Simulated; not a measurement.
Reactions of BF2HSe (`FB(F)[SeH]`).

Program: an electronic-structure code. Geometries: PBE0-D4/def2-TZVP. ΔE: electronic, gas phase. CCSD(T)/CBS adds triple-zeta CCSD(T) − MP2 to the extrapolated MP2 energy (def2 sets, frozen cores). This one scheme is used for every species. DFT in def2-TZVPP. For Se outer-core shells are correlated without core-valence functions, which leaves a few kJ/mol of doubt a bond. Scalar relativity is left out up to krypton. One conformer a species, not always the lowest.

```
                                                           reaction  RPA@PBE/def2-TZVPP (kJ/mol)  ωB97M-V (kJ/mol)  revPBE-D4 (kJ/mol)  CCSD(T)/CBS(def2) (kJ/mol)
                  `FB(F)[SeH]` + `NC1CO1` → `[SeH]C1CO1` + `NB(F)F`                          -50               -52                 -45                         -52
`FB(F)[SeH]` + `C[Si](Cl)(Cl)Cl` → `FB(F)[Si](Cl)(Cl)Cl` + `C[SeH]`                          136               148                 135                         147
                   `FB(F)[SeH]` + `O[SiH3]` → `FB(F)O[SiH3]` + H₂Se                          -78               -81                 -65                         -78
                        `FB(F)[SeH]` + `C#CN` → `NC#C[SeH]` + `FBF`                           80                86                  79                          88
```

Largest T1 diagnostic: 0.013, for `FBF`.

Wall times of runs on species here (3 to 9 atoms): revPBE-D4/def2-TZVPP single point (13 runs), 0.45 to 4 s each; PBE0-D4/def2-TZVP vibrational analysis (13 runs), 4.5 s to 4.8 min each. They ran on 2 to 4 threads of various AMD EPYC and Arm Neoverse processors (where recorded). Some hosts were shared, and the program was a development build.
